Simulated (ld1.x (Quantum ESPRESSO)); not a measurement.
# Building the RRKJ potential for Pa (Z = 91) (PW91, fully relativistic).

Input for ld1.x (Quantum ESPRESSO) 7.5:

```
&input
   title='Pa', zed=91., rel=2, dft='PW91', iswitch=3,
   config='[Rn] 5f2 6d1 7s1.5 7p0', rel_dist='average',
   nld=7, rlderiv=4.05, eminld=-6.0, emaxld=5.0, deld=0.02
 /
 &inputp
   pseudotype=2, tm=.false., lloc=-1, rcloc=3.50,
   nlcc=.false.,
   file_pseudopw='Pa.UPF', file_wfcaegen='ae.wfc', file_wfcncgen='nc.wfc', file_beta='beta', file_chi='chi'
 /
4
6S  1  0   2.00   0.00  2.10  2.10  0.0
6P  2  1   6.00   0.00  2.35  2.35  0.0
6D  3  2   1.00   0.00  3.75  3.75  0.0
5F  4  3   2.00   0.00  1.10  1.10  0.0
 &test
   configts(1)='5f2 6s2 6p6 6d1 7s1.5 7p0'
 /
```

Command:

```bash
ld1.x < Pa.in > Pa.out
```

The program printed (shortened: banner, matrices, multipoles, cross overlaps and the repeated all-electron block are left out):

```
[... start of the log left out ...]

     ------------------------ End of All-electron run ------------------------

     --------------------- Generating NC pseudopotential ---------------------

      Generating local potential from pseudized AE potential:
      Matching radius rcloc =   3.5000

      Local pseudo, rcloc= 3.540 Estimated cut-off energy=     1.90 Ry

     Fully relativistic calculation: |psi|^2

     Wfc 6S LC norm =  0.99972400 SC norm =  0.00027600 missing  0.00000000

     Wfc 6P LC norm =  0.99978156 SC norm =  0.00021843 missing  0.00000001

     Wfc 6P LC norm =  0.99983150 SC norm =  0.00016845 missing  0.00000005

     Wfc 6D LC norm =  0.99993407 SC norm =  0.00006590 missing  0.00000003

     Wfc 6D LC norm =  0.99994108 SC norm =  0.00005720 missing  0.00000172

     Wfc 5F LC norm =  0.99973873 SC norm =  0.00026127 missing  0.00000000

     Wfc 5F LC norm =  0.99975285 SC norm =  0.00024692 missing  0.00000023

      Wfc   6S  rcut= 2.094  Estimated cut-off energy=       30.36 Ry
     l=   0 Node at 0.23495541
      This function has    1 nodes for 0 < r <    2.094

 %%%%%%%%%%%%%%%%%%%%%%%%%%%%%%%%%%%%%%%%%%%%%%%%%%%%%%%%%%%%%%%%%%%%%%%%%%%%%%
     Error in routine compute_phi (1):
     phi has nodes before r_c
 %%%%%%%%%%%%%%%%%%%%%%%%%%%%%%%%%%%%%%%%%%%%%%%%%%%%%%%%%%%%%%%%%%%%%%%%%%%%%%

     stopping ...
```

The run stopped because the RRKJ expansion in Bessel functions gave a pseudo-wave with a node inside its radius.

The run took about 0.33 s on one core of a shared server CPU.
